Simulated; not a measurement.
Task: These are the eigenvalues of the occupied orbitals of an atom or ion with whole-number occupations (hartree). Calculated with a radial shooting solver on a logarithmic mesh with Libxc functionals: non-relativistic Kohn-Sham, PBE, spin-polarised, spherical densities, point nucleus.

orbital  eigenvalue
1s up     -3275.352
1s down   -3275.350
2s up     -615.6755
2s down   -615.5700
2p up     -596.4370
2p down   -596.3559
3s up     -200.6674
3s down   -200.6132
3p up     -191.6435
3p down   -191.5901
3d up     -174.9463
3d down   -174.8681
4s up     -90.24556
4s down   -90.05114
4p up     -86.15929
4p down   -85.96246
4d up     -78.80245
4d down   -78.59931

Which element is it, and in what charge state? The configuration may be excited. Open shells, if any, are filled with parallel spins first.

Result: Z = 86, radon, charge +42: Rn42+ in [Kr] 4d8. The list shows which subshells hold electrons but not how many an open one holds; the 1s level, -3275.4 hartree, gives Z - s = 80.9 by -(Z - s)^2/2, which with screening narrows Z to a few neighbours, and the depths of the outer levels then fix element, charge and occupations together.

Timing: the run behind this took 0.16 s of wall time on one thread (processor not recorded).
